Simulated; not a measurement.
Reactions of AlH₆OPSi, SMILES `[OH][AlH][SiH2]P`.

Calculated with an electronic-structure code (gas phase, PBE0-D4/def2-TZVP geometries, no zero-point term in ΔE). CCSD(T)/CBS is the MP2 limit (def2-TZVPP, def2-QZVPP) plus CCSD(T) − MP2 in def2-TZVPP, frozen cores. This one scheme is used for every species, atoms too. DFT in def2-TZVPP. Open shells (•) are unrestricted, without spin–orbit coupling. Spin–orbit coupling would lower the free atoms: a little for Al, O, Si. One conformer a species, not always the lowest.

| reaction | CCSD(T)/CBS(def2) (kJ/mol) |
| --- | --- |
| `[OH][AlH][SiH2]P` + H₂ → `[AlH2][SiH2]P` + H₂O | ? |
| `[OH][AlH][SiH2]P` + `OCF` → `[OH][AlH][O]CF` + `[SiH3]P` | -136 |
| `[OH][AlH][SiH2]P` + HCl → `P[SiH2][AlH][Cl]` + H₂O | -32 |
| `[OH][AlH][SiH2]P` + H₂ → `[SiH3]P` + `[OH][AlH2]` | -9 |
| `[OH][AlH][SiH2]P` → Al• + 6 H• + O• + P• + Si• | 2987 |

(1) Fill in the missing values. (An estimate is asked.)

Largest T1 diagnostic: 0.018, for Al•.

Answers

(1) Computed: `[OH][AlH][SiH2]P` + H₂ → `[AlH2][SiH2]P` + H₂O: +125.2 kJ/mol.

Wall times of runs on species here (2 to 10 atoms): PBE0-D4/def2-TZVPP single point (10 runs), 0.05 to 5 s each; PBE0-D4/def2-TZVP vibrational analysis (10 runs), 0.15 s to 3.2 min each. They ran on 2 threads of various AMD EPYC, Arm Neoverse and Intel Xeon processors (where recorded). Some hosts were shared, and the program was a development build.
